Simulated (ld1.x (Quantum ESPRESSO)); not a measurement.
**LDA (PZ) RRKJ dataset for Md, scalar-relativistic all-electron reference.**

```
Element                 : Md
Generator               : ld1.x (Quantum ESPRESSO) 7.5
Type                    : norm-conserving RRKJ (Kleinman–Bylander form)
Functional              : LDA (PZ)
Relativity              : scalar-relativistic
Frozen core             : [Rn]
Valence charge          : 15
Reference configuration : 5f13 6d1 7s1 7p0
Partial waves           : 7s (bound): rc 2.60 bohr; 7p (bound, empty): rc 4.20 bohr; 5f (bound): rc 0.90 bohr; 6d (bound): rc 2.75 bohr
Local potential         : the d channel
Core correction         : Bessel-smoothed model core, default radius (core density twice the valence density)
rho0                    : 0.02
```

All-electron outer shells of the reference configuration (LDA (PZ), scalar-relativistic, ld1.x):

```tsv
shell	level (eV)	outermost node (bohr)	outermost maximum (bohr)
6s	-62.45	0.65	1.12
6p	-25.66	0.75	1.38
5f	-5.71	0.36	0.81
7s	-4.55	1.47	3.11
7p	-1.16	1.97	5.07
6d	-0.80	0.89	2.45
```

Question: Does the generator finish with these settings?

Answer: No. ld1.x (Quantum ESPRESSO) 7.5 stopped with "compute_chi: n is too large": the Bessel-function wave could not be built (negative determinant in compute_phi), and the routine for χ then failed on it.

Timing: the calculation behind this lasted 0.16 s of wall time on one thread (processor not recorded).
